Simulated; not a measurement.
Reaction (formal exchange of groups at a B–Sb bond): `O[BH][SbH2]` + `CS[SiH3]` → `CS[SiH2]BO` + stibine

Gas-phase electronic energies from the program, PBE0-D4/def2-TZVP geometries. CCSD(T)/CBS is the MP2 limit (def2-TZVPP, def2-QZVPP) plus CCSD(T) − MP2 in def2-TZVPP, frozen cores. DFT in def2-TZVPP. def2 core potentials past Kr. For Sb outer-core shells are correlated without core-valence functions, which leaves a few kJ/mol of doubt a bond. One conformer a species, not always the lowest.

`O[BH][SbH2]`:

Z-matrix (Å, degrees):
```
B
Sb 1 2.265
O 1 1.345 2 123.9
H 1 1.198 2 119.5 3 177.1
H 2 1.706 1 90.6 3 115.0
H 2 1.714 1 92.9 3 22.6
H 3 0.961 1 114.4 2 -4.4
```

`CS[SiH3]`:

Z-matrix (Å, degrees):
```
C
S 1 1.816
H 1 1.090 2 106.8
H 1 1.090 2 111.1 3 118.6
H 1 1.090 2 111.1 3 -118.6
Si 2 2.124 1 99.1 3 -180.0
H 6 1.483 2 106.4 1 179.9
H 6 1.488 2 111.1 1 60.0
H 6 1.488 2 111.1 1 -60.2
```

`CS[SiH2]BO`:

```xyz
12

C    -1.548    1.229    0.255
S    -1.534    0.162   -1.214
Si    0.005   -1.207   -0.640
B     1.726   -0.188   -0.278
O     2.268   -0.081    0.954
H    -2.326    1.975    0.095
H    -0.595    1.742    0.387
H    -1.791    0.659    1.152
H     0.120   -2.157   -1.778
H    -0.422   -1.968    0.579
H     2.303    0.404   -1.148
H     1.794   -0.567    1.636
```

`[SbH3]`:

Z-matrix (Å, degrees):
```
Sb
H 1 1.707
H 1 1.707 2 91.4
H 1 1.707 2 91.4 3 91.4
```

CCSD(T)/CBS gives +29.5 kJ/mol.

Question: Another level gave +24.8 kJ/mol. Which?
A. PBE-D4/def2-TZVPP
B. HF/def2-TZVPP
C. MP2/def2-TZVPP
D. r2SCAN/def2-TZVPP

Answer: D. r2SCAN 24.8, PBE-D4 20.0, MP2/def2-TZVPP 34.3, HF/def2-TZVPP 29.4 kJ/mol.

Largest T1 diagnostic among the species: 0.015.

CCSD(T)/CBS has its own doubt, a few kJ/mol and more with outer-core shells, so smaller differences from it don't rank the levels.

Wall-clock times of runs on species here (4 to 12 atoms): PBE-D4/def2-TZVPP single point (4 runs), 0.4 to 3.2 s each on 2 to 4 threads; CCSD(T)/def2-QZVPP single point, 8.5 s on 2 threads; PBE0-D4/def2-TZVP relaxation (4 runs), 1.9 to 86 s each on 2 to 4 threads; PBE0-D4/def2-TZVP vibrational analysis (3 runs), 3.5 to 78 s each on 2 to 4 threads. They ran on Arm Neoverse V1 or Arm Neoverse V2 (where recorded). Some hosts were shared, so the times are rough. The program was a development build.
